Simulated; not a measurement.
The structure below was handed to an optimiser as a first guess. SnH3Cl, start shape: square planar, trans Cl/H, H/H.

```xyz
5

Sn    -0.1475     0.0000     0.0000
Cl     2.3564     0.0000     0.0000
H     -0.1475     1.7662     0.0000
H     -1.9138     0.0000     0.0000
H     -0.1475    -1.7662     0.0000
```
Charge 0, spin multiplicity 1.

Method: PBE/def2-TZVP with def2 ECPs, restricted.

After 6 energy evaluations the energy has fallen by 2.60 kcal/mol and the intended bonds are there, in a shape that is four-coordinate with largest angles of 180° and 166°, trans Cl/H, H/H. The end point (C2v): first-order saddle, 843i cm⁻¹. The lowest imaginary mode moves mainly H4, H3, H5. The symmetry of the start probably held the run here.
Pushed off the saddle, the structure relaxes by a further 51.2 kcal/mol and now the bonds are those of the previous point, in a shape that is tetrahedral (now against before: Cl–Sn 2.36 against 2.50 Å; H–Sn 1.71 against 1.74/1.80 Å; sorted bond angles differing by up to 74°). The end point (C3v): minimum.

Final geometry:
```xyz
5

Sn    -0.1664     0.0000    -0.1038
Cl     1.9339     0.0000     0.9639
H     -0.2159     1.4267    -1.0530
H     -1.3356     0.0000     1.1500
H     -0.2159    -1.4267    -1.0530
```

Bonds are judged by distance (1.2 times the sum of covalent radii, 1.32 for bridging hydrogen, 1.5 where pieces are held stiffly; atoms across a flat four-ring of two O, N, S or halogen bridges, and doubly bridged s-block atoms, are not joined).
